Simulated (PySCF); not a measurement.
Compound: C3H10Al2Cl2.
Cartesian coordinates in Å at the PBE0-D3(BJ)/def2-SVP level; atoms count from 1:
```
atom  x, y, z in Å
C1    -1.984   -1.191    0.812
C2    -1.088   -0.423   -0.163
C3    -1.166    1.087    0.061
Al4    0.744   -1.115   -0.088
Cl5    2.093    0.208   -1.445
Al6    3.044    1.188    0.421
Cl7    1.760   -0.162    1.784
H8    -1.670   -1.038    1.859
H9    -1.981   -2.277    0.624
H10   -3.034   -0.854    0.747
H11   -1.438   -0.637   -1.192
H12   -0.807    1.366    1.066
H13   -0.561    1.649   -0.669
H14   -2.204    1.455   -0.023
H15    1.257   -2.604   -0.209
H16    4.543    0.707    0.517
H17    2.499    2.664    0.535
```

Theory: PBE0-D3(BJ)/def2-SVP geometry optimisation, gas phase (PySCF 2.14.0).

(1) Which atoms are bound to Al4, and at what distances?

(2) List the angles at Al4.

(3) Describe the arrangement about Al4 in numbers.

(4) Which atoms are bound to Al6, and at what distances?

(5) List the angles at Al6.

(6) Describe the arrangement about Al6 in numbers.

(7) What are the other bond lengths?

(8) Give some angles away from the centre.

(9) What are the rotational constants (commonest isotopes, rigid rotor)?

Answers

(1) 4 atoms: H15 1.580 Å, C2 1.960 Å, Cl5 2.326 Å, Cl7 2.333 Å. The nearest atom not counted as bound is H11, at 2.49 Å.

(2) 
```csv
angle,degrees,distance of the outer atoms (Å)
C2–Al4–H15,129.3,3.20
C2–Al4–Cl5,108.6,3.49
Cl7–Al4–H15,107.8,3.19
Cl5–Al4–H15,107.7,3.18
C2–Al4–Cl7,107.1,3.46
Cl5–Al4–Cl7,89.0,3.27
```

(3) Angles from 89.0° to 129.3°; τ4 = (360° − α − β)/141° = 0.87 with α and β the two widest (0 for a square, 1 for a tetrahedron).

(4) 4 atoms: H16 1.577 Å, H17 1.577 Å, Cl7 2.308 Å, Cl5 2.312 Å. The nearest atom not counted as bound is Al4, at 3.29 Å.

(5) 
```tsv
angle	degrees	distance of the outer atoms (Å)
H16–Al6–H17	127.5	2.83
Cl7–Al6–H16	108.4	3.18
Cl7–Al6–H17	108.2	3.18
Cl5–Al6–H17	108.2	3.18
Cl5–Al6–H16	108.1	3.18
Cl5–Al6–Cl7	90.0	3.27
```

(6) Angles from 90.0° to 127.5°; τ4 = (360° − α − β)/141° = 0.88 with α and β the two widest (0 for a square, 1 for a tetrahedron).

(7) C1–C2, C2–C3 1.530 Å; C1–H8 and 5 like bonds 1.103 Å; C2–H11 1.108 Å.

(8) C1–C2–C3 111.9°, C1–C2–Al4 110.2°, C3–C2–Al4 113.0°, Al4–Cl5–Al6 90.5°.

(9) A = 1693, B = 845.9, C = 726.1 MHz: an asymmetric top.

Point group: C1 (no symmetry element, even within 0.4 Å). Charge 0, singlet. Stationary, but not proved a minimum.

One conformer stands for the species.

Time and hardware: the PBE0-D3(BJ)/def2-SVP geometry optimisation behind this (17 atoms in its input) took 2.1 min of wall time on one thread (processor not recorded).
